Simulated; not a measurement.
The same group exchange along the group Mg, Zn, Cd.

Calculated with an electronic-structure code (gas phase, PBE0-D4/def2-TZVP geometries, no zero-point term in ΔE). CCSD(T)/CBS adds triple-zeta CCSD(T) − MP2 to the extrapolated MP2 energy (def2 sets, frozen cores). Functionals use def2-TZVPP. def2 core potentials past Kr. For Cd, Mg outer-core shells are correlated without core-valence functions, which leaves a few kJ/mol of doubt a bond. Scalar relativity is left out up to krypton. One conformer a species, not always the lowest.

```json
{"reaction": "`[SiH3][O][Mg][O][SiH3]` + `O[SiH]1[SiH2][SiH2]1` → `O[Si@@H]1[SiH2][Si@H]1[SiH3]` + `[OH][Mg][O][SiH3]`", "PBE0-D4 (kcal/mol)": "19.2", "CCSD(T)/CBS(def2) (kcal/mol)": "24.1"}
{"reaction": "`[SiH3][O][Zn][O][SiH3]` + `O[SiH]1[SiH2][SiH2]1` → `O[Si@@H]1[SiH2][Si@H]1[SiH3]` + `[OH][Zn][O][SiH3]`", "PBE0-D4 (kcal/mol)": "15.6", "CCSD(T)/CBS(def2) (kcal/mol)": "19.8"}
{"reaction": "`[SiH3][O][Cd][O][SiH3]` + `O[SiH]1[SiH2][SiH2]1` → `O[Si@@H]1[SiH2][Si@H]1[SiH3]` + `[OH][Cd][O][SiH3]`", "PBE0-D4 (kcal/mol)": "15.5", "CCSD(T)/CBS(def2) (kcal/mol)": "19.3"}
```

Largest T1 diagnostic: 0.016, for `[OH][Zn][O][SiH3]`.

Wall-clock times of runs on species here: CCSD(T)/def2-TZVPP single point (6 runs), 8 s to 18 min each. They ran on 2 to 4 threads of various AMD EPYC and Arm Neoverse processors, plus one NVIDIA H100 GPU for one of the runs. Shared hosts and GPUs; development build.
